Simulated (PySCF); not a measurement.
Isomers of C5H8O2SSi.

All values: PBE0/pcSseg-1 (PySCF) at GFN2-xTB geometries, gas phase, one conformer each.

**Question.** Rank by LUMO energy, lowest first.
A. `[CH3:1][S@:2](=[O:3])[c:4]1[cH:5][o:6][c:7]([SiH3:8])[cH:9]1` with C1–S2–C4–C5 104°
B. `[O:1]=[CH:2]/[CH:3]=[CH:4]/[Si@H:5]1[O:6][CH2:7][CH2:8][S:9]1` with O1–C2–C3–C4 -178°, C3–C4–Si5–O6 -4°, C4–Si5–O6–C7 133°, Si5–O6–C7–C8 -38°, O6–C7–C8–S9 44°, C7–C8–S9–Si5 -29°
C. `[CH2:1]=[C:2]([CH:3]=[O:4])[SiH2:5][O:6][C:7]([CH3:8])=[S:9]` with C1–C2–C3–O4 180°, C1–C2–Si5–O6 14°, C2–Si5–O6–C7 -75°, Si5–O6–C7–C8 -178°
D. `[O:1]=[CH:2][SiH2:3][O:4]/[CH:5]=[C:6]1\[CH2:7][CH2:8][S:9]1` with O1–C2–Si3–O4 -179°, C2–Si3–O4–C5 180°, Si3–O4–C5–C6 -179°
E. `[CH3:1][S:2][Si@H:3]([OH:4])[C:5]#[C:6][C:7]([CH3:8])=[O:9]` with C1–S2–Si3–O4 176°, S2–Si3–O4–H -25°

**Answer.** B (-2.31 eV), C (-2.19 eV), E (-2.04 eV), D (-1.58 eV), A (-0.59 eV).

**Question.** Rank by the highest IAO charge on any atom, lowest value first.
A. `[CH2:1]=[C:2]([CH:3]=[O:4])[SiH2:5][O:6][C:7]([CH3:8])=[S:9]` with C1–C2–C3–O4 180°, C1–C2–Si5–O6 14°, C2–Si5–O6–C7 -75°, Si5–O6–C7–C8 -178°
B. `[CH3:1][S:2][Si@H:3]([OH:4])[C:5]#[C:6][C:7]([CH3:8])=[O:9]` with C1–S2–Si3–O4 176°, S2–Si3–O4–H -25°
C. `[O:1]=[CH:2][O:3]/[CH:4]=[C:5]1/[CH2:6][SiH2:7][CH2:8][S:9]1` with O1–C2–O3–C4 0°, C2–O3–C4–C5 -177°, C4–C5–C6–Si7 151°, C5–C6–Si7–C8 36°, C6–Si7–C8–S9 -32°, Si7–C8–S9–C5 19°
D. `[CH3:1][S@:2](=[O:3])[c:4]1[cH:5][o:6][c:7]([SiH3:8])[cH:9]1` with C1–S2–C4–C5 104°
E. `[O:1]=[CH:2]/[CH:3]=[CH:4]/[Si@H:5]1[O:6][CH2:7][CH2:8][S:9]1` with O1–C2–C3–C4 -178°, C3–C4–Si5–O6 -4°, C4–Si5–O6–C7 133°, Si5–O6–C7–C8 -38°, O6–C7–C8–S9 44°, C7–C8–S9–Si5 -29°

**Answer.** C (+0.771 e), A (+0.968 e), E (+1.065 e), B (+1.096 e), D (+1.139 e).

**Question.** Rank by the lowest Hirshfeld charge on any atom, highest value first.
A. `[O:1]=[CH:2]/[CH:3]=[CH:4]/[Si@H:5]1[O:6][CH2:7][CH2:8][S:9]1` with O1–C2–C3–C4 -178°, C3–C4–Si5–O6 -4°, C4–Si5–O6–C7 133°, Si5–O6–C7–C8 -38°, O6–C7–C8–S9 44°, C7–C8–S9–Si5 -29°
B. `[CH2:1]=[C:2]([CH:3]=[O:4])[SiH2:5][O:6][C:7]([CH3:8])=[S:9]` with C1–C2–C3–O4 180°, C1–C2–Si5–O6 14°, C2–Si5–O6–C7 -75°, Si5–O6–C7–C8 -178°
C. `[CH3:1][S@:2](=[O:3])[c:4]1[cH:5][o:6][c:7]([SiH3:8])[cH:9]1` with C1–S2–C4–C5 104°
D. `[CH3:1][S:2][Si@H:3]([OH:4])[C:5]#[C:6][C:7]([CH3:8])=[O:9]` with C1–S2–Si3–O4 176°, S2–Si3–O4–H -25°
E. `[O:1]=[CH:2][O:3]/[CH:4]=[C:5]1/[CH2:6][SiH2:7][CH2:8][S:9]1` with O1–C2–O3–C4 0°, C2–O3–C4–C5 -177°, C4–C5–C6–Si7 151°, C5–C6–Si7–C8 36°, C6–Si7–C8–S9 -32°, Si7–C8–S9–C5 19°

**Answer.** B (-0.208 e), A (-0.224 e), E (-0.253 e), D (-0.296 e), C (-0.364 e).

All values together:

```csv
SMILES,μ (D),HOMO (eV),LUMO (eV),lowest IAO charge (e),highest IAO charge (e),lowest Hirshfeld charge (e),highest Hirshfeld charge (e)
O=C/C=C/[Si@H]1OCCS1,2.81,-7.11,-2.31,-0.642 (O),+1.065 (Si),-0.224 (O),+0.400 (Si)
C=C(C=O)[SiH2]OC(C)=S,3.22,-6.72,-2.19,-0.534 (O),+0.968 (Si),-0.208 (O),+0.378 (Si)
C[S@](=O)c1coc([SiH3])c1,3.62,-6.76,-0.59,-0.910 (O),+1.139 (S),-0.364 (O),+0.345 (S)
O=C[SiH2]O/C=C1\CCS1,2.36,-5.86,-1.58,-0.597 (O),+0.974 (Si),-0.212 (O),+0.410 (Si)
CS[Si@H](O)C#CC(C)=O,1.87,-7.13,-2.04,-0.780 (O),+1.096 (Si),-0.296 (O),+0.409 (Si)
O=CO/C=C1/C[SiH2]CS1,3.45,-6.04,-0.48,-0.634 (C),+0.771 (Si),-0.253 (O),+0.356 (Si)
```

Conformers: `[O:1]=[CH:2]/[CH:3]=[CH:4]/[Si@H:5]1[O:6][CH2:7][CH2:8][S:9]1` with O1–C2–C3–C4 -178°, C3–C4–Si5–O6 -4°, C4–Si5–O6–C7 133°, Si5–O6–C7–C8 -38°, O6–C7–C8–S9 44°, C7–C8–S9–Si5 -29°; `[CH2:1]=[C:2]([CH:3]=[O:4])[SiH2:5][O:6][C:7]([CH3:8])=[S:9]` with C1–C2–C3–O4 180°, C1–C2–Si5–O6 14°, C2–Si5–O6–C7 -75°, Si5–O6–C7–C8 -178°; `[CH3:1][S@:2](=[O:3])[c:4]1[cH:5][o:6][c:7]([SiH3:8])[cH:9]1` with C1–S2–C4–C5 104°; `[O:1]=[CH:2][SiH2:3][O:4]/[CH:5]=[C:6]1\[CH2:7][CH2:8][S:9]1` with O1–C2–Si3–O4 -179°, C2–Si3–O4–C5 180°, Si3–O4–C5–C6 -179°; `[CH3:1][S:2][Si@H:3]([OH:4])[C:5]#[C:6][C:7]([CH3:8])=[O:9]` with C1–S2–Si3–O4 176°, S2–Si3–O4–H -25°; `[O:1]=[CH:2][O:3]/[CH:4]=[C:5]1/[CH2:6][SiH2:7][CH2:8][S:9]1` with O1–C2–O3–C4 0°, C2–O3–C4–C5 -177°, C4–C5–C6–Si7 151°, C5–C6–Si7–C8 36°, C6–Si7–C8–S9 -32°, Si7–C8–S9–C5 19°.

Run times: 6 timed runs behind this (PBE0/pcSseg-1 NMR shielding; inputs of 17 atoms) took 49 s to 2 min of wall time each (median 58 s), on one thread of various AMD EPYC, Arm Neoverse and Intel Xeon processors. The hosts were shared, so the times are rough.
